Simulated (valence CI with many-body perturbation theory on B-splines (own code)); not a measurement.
Ds⁷⁷⁺: calculated level list

Calculated by valence CI with perturbative core correlation (CI+MBPT): five valence electrons over a frozen Dirac-Fock core [Ar] 3d10, a basis of 9 s, 9 p, 8 d, 6 f, 3 g, 1 h functions for each j, with the one-electron correlation potential Σ1 (screened to all orders), the two-electron term Σ2, the three-electron term Σ3, Breit, model QED; selected single and double excitations, second order for the rest (own B-spline code, finite nucleus).

No measured spectrum was set against this ion. As an estimate, large intervals hold to a few tenths of a per cent, small ones and those within an open d or f shell to about a per cent. Among the levels kept, up to 600 cm⁻¹ of a level comes from second order outside the variational space, and about a tenth of that is noise between levels of different J, which matters for small intervals.

Levels 1 to 45 of 62, with energies above the lowest level, (4s^2 4p1/2^2 4p3/2) J=3/2. "Leading %" is the weight of the configuration and term that name the level; weights of strongly mixed levels are sums over their largest components and can fall short. In the jj column 3d3/2^4 stands for four electrons in 3d with j = 3/2.

```tsv
No.	Configuration	Term	J	E (Ry)	Leading %	Leading jj	Second component
1	4s2 4p3	2P°	3/2	0.00	49	4s^2 4p1/2^2 4p3/2 (100 %)	28 % 4s2 4p3 2D°
2	4s2 4p2 4d	2D	3/2	21.37	43	4s^2 4p1/2^2 4d3/2 (100 %)	32 % 4s2 4p2 4d 4F
3	4s2 4p2 4d	2D	5/2	33.80	37	4s^2 4p1/2^2 4d5/2 (100 %)	18 % 4s2 4p2 4d 4D
4	4s2 4p2 4f	2F°	5/2	56.57	42	4s^2 4p1/2^2 4f5/2 (99 %)	29 % 4s2 4p2 4f 4G°
5	4s2 4p2 4f	2F°	7/2	60.58	38	4s^2 4p1/2^2 4f7/2 (100 %)	17 % 4s2 4p2 4f 4F°
6	4s2 4p3	4S°	3/2	61.84	55	4s^2 4p1/2 4p3/2^2 (100 %)	44 % 4s2 4p3 2D°
7	4s2 4p3	2D°	5/2	62.50	99	4s^2 4p1/2 4p3/2^2 (99 %)	
8	4s2 4p3	2P°	1/2	63.37	100	4s^2 4p1/2 4p3/2^2 (100 %)	
9	4s 4p4	4P	5/2	77.09	66	4s 4p1/2^2 4p3/2^2 (97 %)	31 % 4s 4p4 2D
10	4s 4p4	2S	1/2	79.05	62	4s 4p1/2^2 4p3/2^2 (94 %)	23 % 4s 4p4 4P
11	4s 4p4	2P	3/2	79.16	48	4s 4p1/2^2 4p3/2^2 (90 %)	31 % 4s 4p4 2D
12	4s2 4p2 4d	4F	5/2	83.02	46	4s^2 4p1/2 4p3/2 4d3/2 (99 %)	44 % 4s2 4p2 4d 2F
13	4s2 4p2 4d	4F	3/2	83.16	40	4s^2 4p1/2 4p3/2 4d3/2 (98 %)	26 % 4s2 4p2 4d 4D
14	4s2 4p2 4d	4D	1/2	83.17	80	4s^2 4p1/2 4p3/2 4d3/2 (99 %)	13 % 4s2 4p2 4d 2P
15	4s2 4p2 4d	2G	7/2	83.72	57	4s^2 4p1/2 4p3/2 4d3/2 (99 %)	25 % 4s2 4p2 4d 2F
16	4s2 4p2 4d	2D	5/2	85.66	38	4s^2 4p1/2 4p3/2 4d3/2 (98 %)	24 % 4s2 4p2 4d 2F
17	4s2 4p2 4d	2D	3/2	85.99	36	4s^2 4p1/2 4p3/2 4d3/2 (91 %)	26 % 4s2 4p2 4d 2P
18	4s2 4p2 4d	2P	1/2	86.07	39	4s^2 4p1/2 4p3/2 4d3/2 (95 %)	32 % 4s2 4p2 4d 4P
19	4s2 4p2 4d	4D	7/2	94.44	49	4s^2 4p1/2 4p3/2 4d5/2 (100 %)	36 % 4s2 4p2 4d 4F
20	4s2 4p2 4d	2G	9/2	95.18	65	4s^2 4p1/2 4p3/2 4d5/2 (100 %)	34 % 4s2 4p2 4d 4F
21	4s2 4p2 4d	2P	3/2	95.38	48	4s^2 4p1/2 4p3/2 4d5/2 (99 %)	23 % 4s2 4p2 4d 4P
22	4s2 4p2 4d	2F	5/2	95.63	39	4s^2 4p1/2 4p3/2 4d5/2 (99 %)	26 % 4s2 4p2 4d 2D
23	4s2 4p2 4d	4P	5/2	96.74	42	4s^2 4p1/2 4p3/2 4d5/2 (98 %)	36 % 4s2 4p2 4d 2D
24	4s2 4p2 4d	2F	7/2	97.00	68	4s^2 4p1/2 4p3/2 4d5/2 (99 %)	18 % 4s2 4p2 4d 4F
25	4s2 4p2 4d	2D	3/2	97.33	60	4s^2 4p1/2 4p3/2 4d5/2 (99 %)	23 % 4s2 4p2 4d 2P
26	4s2 4p2 4d	2P	1/2	97.47	55	4s^2 4p1/2 4p3/2 4d5/2 (99 %)	38 % 4s2 4p2 4d 2S
27	4s 4p3 4d	4D°	5/2	98.21	29	4s 4p1/2^2 4p3/2 4d3/2 (98 %)	16 % 4s 4p3 4d 6D°
28	4s 4p3 4d	4D°	3/2	98.27	30	4s 4p1/2^2 4p3/2 4d3/2 (98 %)	19 % 4s 4p3 4d 6D°
29	4s 4p3 4d	4P°	1/2	98.33	48	4s 4p1/2^2 4p3/2 4d3/2 (99 %)	24 % 4s 4p3 4d 6D°
30	4s 4p3 4d	2F°	7/2	98.93	27	4s 4p1/2^2 4p3/2 4d3/2 (98 %)	22 % 4s 4p3 4d 4F°
31	4s 4p3 4d	2D°	3/2	100.10	35	4s 4p1/2^2 4p3/2 4d3/2 (93 %)	14 % 4s 4p3 4d 4D°
32	4s 4p3 4d	2F°	5/2	100.63	36	4s 4p1/2^2 4p3/2 4d3/2 (96 %)	20 % 4s 4p3 4d 4G°
33	4s 4p3 4d	4D°	1/2	100.75	44	4s 4p1/2^2 4p3/2 4d3/2 (95 %)	30 % 4s 4p3 4d 2P°
34	4s2 4p 4d2	4G°	5/2	104.89	48	4s^2 4p1/2 4d3/2^2 (96 %)	36 % 4s2 4p 4d2 2F°
35	4s2 4p 4d2	2P°	1/2	107.31	48	4s^2 4p1/2 4d3/2^2 (95 %)	34 % 4s2 4p 4d2 4D°
36	4s2 4p 4d2	2D°	3/2	107.89	40	4s^2 4p1/2 4d3/2^2 (93 %)	30 % 4s2 4p 4d2 4F°
37	4s 4p3 4d	4F°	9/2	109.42	51	4s 4p1/2^2 4p3/2 4d5/2 (99 %)	24 % 4s 4p3 4d 6D°
38	4s 4p3 4d	2D°	5/2	110.68	30	4s 4p1/2^2 4p3/2 4d5/2 (98 %)	22 % 4s 4p3 4d 4D°
39	4s 4p3 4d	4D°	7/2	111.27	31	4s 4p1/2^2 4p3/2 4d5/2 (96 %)	21 % 4s 4p3 4d 2F°
40	4s 4p3 4d	2D°	3/2	111.48	37	4s 4p1/2^2 4p3/2 4d5/2 (96 %)	17 % 4s 4p3 4d 4D°
41	4s 4p3 4d	4D°	7/2	112.07	33	4s 4p1/2^2 4p3/2 4d5/2 (93 %)	28 % 4s 4p3 4d 2F°
42	4s 4p3 4d	2P°	1/2	112.82	50	4s 4p1/2^2 4p3/2 4d5/2 (98 %)	29 % 4s 4p3 4d 4D°
43	4s 4p3 4d	2P°	3/2	113.07	32	4s 4p1/2^2 4p3/2 4d5/2 (93 %)	13 % 4s 4p3 4d 2D°
44	4s 4p3 4d	2D°	5/2	113.39	35	4s 4p1/2^2 4p3/2 4d5/2 (93 %)	22 % 4s 4p3 4d 2F°
45	4s2 4p 4d2	4G°	7/2	116.52	43	4s^2 4p1/2 4d3/2 4d5/2 (84 %)	13 % 4s2 4p 4d2 2G°
```

The ionisation energy to 4s2 4p2 3P_0 of the next ion comes out as 6281.8 eV (NIST: 6280 ± 120 eV (theoretical)). All 62 levels together are meant to be complete up to 121.42 Ry.

The run behind this needed 4.2 min of wall time on one thread of Arm Neoverse V1. The host was shared, so the time is rough.
